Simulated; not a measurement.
Results of a calculation; reference values are marked as such.
Species: the radium ion Ra48+. Configuration: [Kr] 4d4 (the NIST ground configuration). Code: a radial shooting solver on a logarithmic mesh with Libxc functionals. Model: Dirac Kohn-Sham, PBE, spin-unpolarised, spherical densities, point nucleus; open shells are shared between the two j in proportion to 2j + 1.

Normalised radial functions P(r) = r R(r) (large component), r in bohr:

```
   r/bohr * 4p3/2, o 4d3/2 (the largest magnitude, 2.05, reaches the edge; | marks zero, & curves that meet)
 0.001676                             &
  0.00189                             &
 0.002114                             &
 0.002384                             &
 0.002688                             &
  0.00303                             o*
 0.003417                             o*
 0.003852                             o*
 0.004343                             o*
 0.004897                             o*
 0.005521                             o *
 0.006225                             o *
 0.007019                             o *
 0.007914                             o  *
 0.008923                             o  *
  0.01006                             o   *
  0.01134                             |o   *
  0.01279                             |o    *
  0.01442                             |o     *
  0.01626                             |o      *
  0.01833                             | o      *
  0.02067                             | o       *
   0.0233                             |  o       *
  0.02607                             |  o       *
  0.02939                             |   o       *
  0.03314                             |    o      *
  0.03736                             |      o    *
  0.04212                             |       o  *
   0.0475                             |        *o
  0.05355                             |     *     o
  0.06038                             |  *         o
  0.06808                            *|              o
  0.07676                        *    |               o
  0.08654                   *         |                o
  0.09758               *             |                o
     0.11             *               |              o
    0.124            *                |           o
   0.1399              *              |       o
   0.1577                  *          |  o
   0.1778                        *o   |
   0.2005                  o          |  *
    0.226            o                |           *
   0.2548      o                      |                  *
   0.2873   o                         |                        *
   0.3214   o                         |                          *
   0.3624    o                        |                         *
   0.4086        o                    |                      *
   0.4606             o               |                 *
   0.5194                  o          |           *
   0.5856                      o      |       *
   0.6603                         o   |   *
   0.7444                           o | *
   0.8394                            o|*
   0.9464                             &
    1.067                             &
```

4p3/2: eigenvalue -2846.8 eV, 2 radial nodes at r = 0.0664, 0.191 bohr, <r> = 0.337 bohr, 90 % of the charge inside 0.481 bohr. 4d3/2: eigenvalue -2631.7 eV, 1 radial node at r = 0.166 bohr, <r> = 0.324 bohr, 90 % of the charge inside 0.472 bohr.

The calculation behind this took 0.12 s of wall time on one thread (processor not recorded).
